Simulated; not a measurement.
Isolated molecules relaxed with PBE0-D4/def2-TZVP; ΔE leaves out vibrations. CCSD(T)/CBS adds triple-zeta CCSD(T) − MP2 to the extrapolated MP2 energy (def2 sets, frozen cores). This one scheme is used for every species. DFT in def2-TZVPP. B3LYP here is the variant with VWN-RPA as its local correlation; programs differ in this. One conformer a species, not always the lowest.

Reaction (ligand exchange at the Al–N bond): `C[NH][AlH][NH2]` + `BS` → `B[S][AlH][NH2]` + CH₃NH₂

```json
{"level": "B3LYP-D4", "ΔE (eV)": "-0.12"}
{"level": "BHLYP-D4", "ΔE (eV)": "-0.14"}
{"level": "ωB97M-V", "ΔE (eV)": "-0.14"}
{"level": "CAM-B3LYP", "ΔE (eV)": "-0.07"}
{"level": "CCSD/def2-SVP", "ΔE (eV)": "-0.10"}
{"level": "CCSD(T)/def2-SVP", "ΔE (eV)": "-0.10"}
{"level": "HF/CBS(def2)", "ΔE (eV)": "-0.14"}
{"level": "MP2/CBS(def2)", "ΔE (eV)": "-0.19"}
```

(1) What does CCSD(T)/CBS give? (Estimate.)

Largest T1 diagnostic among the species: 0.015.

Results:

(1) The calculation gave: -0.17 eV. The listed levels differ from it by 0.05, 0.03, 0.03, 0.10, 0.07, 0.07, 0.03, -0.02 eV.

From BLYP to BHLYP (50 % exact exchange), in def2-TZVPP and without D4, ΔE moves by −0.04 eV. At CCSD(T), def2-SVP lies +0.07 eV from the extrapolated value and def2-TZVPP +0.03 eV. Leaving LDA and LC-ωPBE aside and taking each functional with its dispersion term where it has one, the values, not all of them listed here, spread over 0.13 eV, from HSE06-D4 to CAM-B3LYP-D4. LDA lies +0.06 eV from PBE without D4.

CCSD(T)/CBS has its own doubt, a few kJ/mol and more with outer-core shells, so smaller differences from it don't rank the levels.

Wall times of runs on species here (5 to 11 atoms): CCSD(T)/def2-SVP single point (4 runs), 0.3 to 4.3 s each; CAM-B3LYP-D4/def2-TZVPP single point (4 runs), 0.75 to 4.5 s each; wB97M-V/def2-TZVPP single point (4 runs), 2.1 to 16 s each; PBE0-D4/def2-TZVP vibrational analysis (4 runs), 8 s to 3.1 min each. They ran on 2 threads of various AMD EPYC and Arm Neoverse processors (where recorded). Some hosts were shared, so the times are rough. The program was a development build.
